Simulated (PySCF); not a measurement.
Species: C₂H₉NSi₂.
Bonds: C1–C2 (double), C2–N3, N3–Si4, N3–Si5. Hydrogens: H6, H7 on C1; H8 on C2; H9, H10, H11 on Si4; H12, H13, H14 on Si5.

The geometry is computed with GFN2-xTB (gas phase).

List the bond lengths, angles and torsions at this level.

```json
{"bond": "C1=C2", "length (Å)": "1.326"}
{"bond": "C2–N3", "length (Å)": "1.386"}
{"bond": "N3–Si4, N3–Si5", "length (Å)": "1.748"}
{"bond": "C1–H6", "length (Å)": "1.075"}
{"bond": "C1–H7", "length (Å)": "1.075"}
{"bond": "C2–H8", "length (Å)": "1.084"}
{"bond": "Si4–H9 and 3 like bonds", "length (Å)": "1.461"}
{"bond": "Si5–H12, Si5–H13", "length (Å)": "1.466"}
```

Bonds in one row agree within 0.01 Å and their mean is given. A selection of angles:
```json
{"angle": "C2–C1–H6", "degrees": "120.4"}
{"angle": "C2–C1–H7", "degrees": "122.7"}
{"angle": "H6–C1–H7", "degrees": "116.9"}
{"angle": "C1–C2–N3", "degrees": "127.2"}
{"angle": "C1–C2–H8", "degrees": "119.0"}
{"angle": "N3–C2–H8", "degrees": "113.8"}
{"angle": "C2–N3–Si4", "degrees": "119.4"}
{"angle": "C2–N3–Si5", "degrees": "115.2"}
{"angle": "Si4–N3–Si5", "degrees": "125.4"}
{"angle": "N3–Si4–H9", "degrees": "109.2"}
{"angle": "N3–Si4–H10", "degrees": "105.9"}
{"angle": "H9–Si4–H10", "degrees": "110.6"}
{"angle": "N3–Si5–H13", "degrees": "108.3"}
{"angle": "H12–Si5–H13", "degrees": "109.9"}
```

Dihedral angles: C1–C2–N3–Si4 -1° (synperiplanar). The mirror-image conformer, all signs reversed, is as good.

Si4 (SiH3 silicon) is distorted tetrahedral (angles from 105.9° to 111.1°). The 5 heavy atoms lie in one plane (0.004 Å rms). Of the pairs four or more bonds apart, Si4···H7 is among the closest relative to their van der Waals radii: 2.73 Å, 83 % of the sum of Bondi's values. N3 (nitrogen bridging silicon atoms) is planar (angles 125.4°, 119.4° and 115.2°, sum 360.0°, 0.00 Å off the plane of its three neighbours).

Point group: near Cs, missed by 0.10 Å at most; the miss may be what the optimiser left on a soft mode. No frequency check.

The TDDFT wB97X-D/def2-SVPD run behind this (14 atoms in its input) took 22 s (wall time) on one thread of Arm Neoverse V2, with a peak memory of 0.74 GiB. The host was shared with other jobs, which can slow a run.
